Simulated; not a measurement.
Values are calculated unless marked as measured or tabulated.
All-electron atom: Bh III in [Hg] 5f14 6p5.75 6d4 7s1 6f0.25 (fractional occupations, a model configuration). Level of theory: scalar-relativistic Kohn-Sham, r2SCAN, spin-unpolarised, spherical densities, finite nucleus; meta-GGA in the generalised Kohn-Sham scheme; Fermi nuclear charge, rms radius 5.97 fm (estimated from 0.836 A^(1/3) + 0.57 fm) (a radial shooting solver on a logarithmic mesh with Libxc functionals).

Normalised radial functions P(r) = r R(r), r in bohr:

r	5d	7s	7d
0.000785	0.0000	0.0420	0.0000
0.001099	0.0001	0.0496	0.0000
0.001537	0.0002	0.0572	0.0000
0.002168	0.0005	0.0641	0.0000
0.003034	0.0011	0.0682	0.0001
0.004246	0.0027	0.0669	0.0003
0.005989	0.0065	0.0563	0.0007
0.008381	0.0150	0.0330	0.0015
0.01173	0.0338	-0.0047	0.0034
0.01654	0.0748	-0.0529	0.0075
0.02315	0.1526	-0.0916	0.0154
0.03239	0.2844	-0.0903	0.0286
0.04569	0.4667	-0.0203	0.0469
0.06394	0.6070	0.0902	0.0606
0.08948	0.5201	0.1329	0.0511
0.1262	0.0188	0.0008	-0.0003
0.1766	-0.6595	-0.1745	-0.0674
0.2471	-0.7850	-0.0871	-0.0731
0.3486	0.1304	0.2121	0.0279
0.4878	1.2389	0.1658	0.1220
0.6881	1.3811	-0.2643	0.0569
0.9629	0.7384	-0.3452	-0.1229
1.347	0.2089	0.1485	-0.2312
1.901	0.0274	0.6674	-0.1471
2.66	0.0015	0.7004	0.0985
3.722	0.0000	0.3776	0.3682
5.25	0.0000	0.0988	0.4820
7.346	0.0000	0.0116	0.3492
10.28	0.0000	0.0004	0.1249
14.5	0.0000	0.0000	0.0163
20.29	0.0000	0.0000	0.0006

5d: eigenvalue -230.91 eV, 2 radial nodes at r = 0.127, 0.336 bohr, <r> = 0.649 bohr, 90 % of the charge inside 0.938 bohr. 7s: eigenvalue -23.895 eV, 6 radial nodes at r = 0.0113, 0.0487, 0.126, 0.273, 0.562, 1.24 bohr, <r> = 2.54 bohr, 90 % of the charge inside 3.62 bohr. 7d (empty): eigenvalue -7.075 eV, 4 radial nodes at r = 0.126, 0.324, 0.771, 2.36 bohr, <r> = 5.69 bohr, 90 % of the charge inside 8.18 bohr.

The run behind this needed 0.19 s (wall time) on one thread (processor not recorded).
